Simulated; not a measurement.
`[AlH2][O][SiH2][AlH2]` + `C/C=C/S` → `C/C=C\[S][AlH2]` + `O[SiH2][AlH2]`  (ligand exchange at the Al–O bond)

Calculated with an electronic-structure code (gas phase, PBE0-D4/def2-TZVP geometries, no zero-point term in ΔE). CCSD(T)/CBS adds triple-zeta CCSD(T) − MP2 to the extrapolated MP2 energy (def2 sets, frozen cores). Double bonds are as drawn, so ΔE can hold a change between cis and trans. Functionals use def2-TZVPP. B3LYP here is the variant with VWN-RPA as its local correlation; programs differ in this. Each species was taken in one conformer, which may not be the lowest.

`[AlH2][O][SiH2][AlH2]`:

Cartesian coordinates in Å:
```
Al 1.550 1.141 -1.656
O 0.869 0.465 -0.276
Si 0.217 -0.198 1.068
Al -2.047 -1.082 0.650
H 2.352 0.190 -2.630
H 1.343 2.687 -1.905
H 0.186 0.825 2.160
H 1.118 -1.282 1.571
H -2.877 -1.784 1.812
H -2.711 -0.963 -0.793
```

`C/C=C/S`:

Z-matrix (Å, degrees):
```
C
C 1 1.490
H 1 1.095 2 111.2
H 1 1.092 2 111.4 3 120.6
H 1 1.095 2 111.2 3 -118.8
C 2 1.328 1 124.0 3 -120.6
H 2 1.088 1 116.8 3 59.4
S 6 1.748 2 128.3 1 180.0
H 6 1.087 2 120.4 1 0.1
H 8 1.343 6 97.1 2 0.0
```

`C/C=C\[S][AlH2]`:

Z-matrix (Å, degrees):
```
C
C 1 1.486
H 1 1.089 2 111.8
H 1 1.096 2 108.5 3 -119.6
H 1 1.092 2 111.6 3 122.8
C 2 1.353 1 127.2 3 9.3
H 2 1.089 1 116.5 3 -177.2
Al 6 2.254 2 92.7 1 -73.8
S 6 1.774 2 125.7 1 -11.6
H 6 1.087 2 117.9 1 172.7
H 8 1.580 6 119.5 2 26.2
H 8 1.581 6 104.3 2 -116.3
```

`O[SiH2][AlH2]`:

Z-matrix (Å, degrees):
```
Si
Al 1 2.460
O 1 1.661 2 109.0
H 1 1.499 2 111.1 3 122.0
H 1 1.498 2 111.2 3 -122.0
H 2 1.591 1 118.5 3 179.3
H 2 1.588 1 122.5 3 -0.7
H 3 0.959 1 117.0 2 180.0
```

CCSD(T)/CBS gives +44.4 kJ/mol.

(1) Another level gave +80.3 kJ/mol. Which?
A. PBE/def2-TZVPP
B. HF/def2-TZVPP
C. ωB97M-V/def2-TZVPP
D. B3LYP/def2-TZVPP

Largest T1 diagnostic among the species: 0.013.

Results:

(1) B. HF/def2-TZVPP 80.3, B3LYP 66.4, ωB97M-V 42.6, PBE 37.7 kJ/mol.

In def2-TZVPP, CCSD(T) changes the Hartree–Fock value by −32.0 kJ/mol (the triples alone add −6.9 kJ/mol) and MP2 changes it by −39.1 kJ/mol. The D4 term adds −8.7 kJ/mol with B3LYP and −4.4 kJ/mol with PBE0; it sums over pairs of atoms, weighted by their polarisabilities, and B3LYP, whose exchange is more repulsive, gets the larger term.

CCSD(T)/CBS has its own doubt, a few kJ/mol and more with outer-core shells, so smaller differences from it don't rank the levels.

Wall times of runs on species here (8 to 12 atoms): PBE0-D4/def2-TZVPP single point (4 runs), 2.8 to 4.2 s each on 2 to 4 threads; B97M-V/def2-TZVPP single point (3 runs), 11 to 14 s each on 2 threads; wB97M-V/def2-TZVPP single point (4 runs), 12 to 18 s each on 2 to 4 threads; PBE0-D4/def2-TZVP relaxation (4 runs), 19 to 71 s each on 2 to 4 threads; CCSD(T)/def2-TZVPP single point (4 runs), 46 s to 6.9 min each on 2 to 4 threads; PBE0-D4/def2-TZVP vibrational analysis (3 runs), 1.9 to 2.8 min each on 2 threads. They ran on various Arm Neoverse processors. The hosts were shared, and the program was a development build.
